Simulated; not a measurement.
K X, configuration [He] 2s1 2p6 3s1 (not the ground configuration).

Calculated with a radial shooting solver on a logarithmic mesh with Libxc functionals: scalar-relativistic Kohn-Sham, r2SCAN, spin-polarised, spherical densities, finite nucleus; open shells are filled with parallel spins first; meta-GGA in the generalised Kohn-Sham scheme; Fermi nuclear charge, rms radius 3.4349 fm.

Energy parts (hartree):
part                       energy
total                  -560.19709
kinetic                 563.91264
electron-nucleus      -1248.61448
Hartree                 151.36509
exchange-correlation    -26.86035

Orbitals (lengths in bohr, moments of r in powers of bohr; <r^-3> diverges for s and p1/2):
| orbital | occ. | eigenvalue (hartree) | <r^-3> |
|---|---|---|---|
| 1s up | 1 | -139.2865 | - |
| 1s down | 1 | -139.1528 | - |
| 2s up | 1 | -21.39814 | - |
| 2s down | 0 | -21.12273 | - |
| 2p up | 3 | -18.74496 | 165.9 |
| 2p down | 3 | -18.50321 | 166.7 |
| 3s up | 1 | -7.24788 | - |
| 3s down | 0 | -6.85831 | - |

The highest occupied level is 3s up at -197.22 eV. The configuration is held as typed, so some empty levels lie below it. The electron density at the nucleus is 5021 e/bohr^3 (large components only). The spin density at the nucleus is 255.9 e/bohr^3 (1s 5.3, 2s 210.4, 3s 40.2). Spin moment in Bohr magnetons: 2. The density falls to 0.001 e/bohr^3 at r = 1.96 bohr. Summed over all electrons, <r^2> = 2.165 bohr^2, which gives a Langevin (diamagnetic) susceptibility term of -1.71 x 10^-6 cm^3/mol.

Cost: the calculation behind this needed 0.14 s of wall time on one thread (processor not recorded).
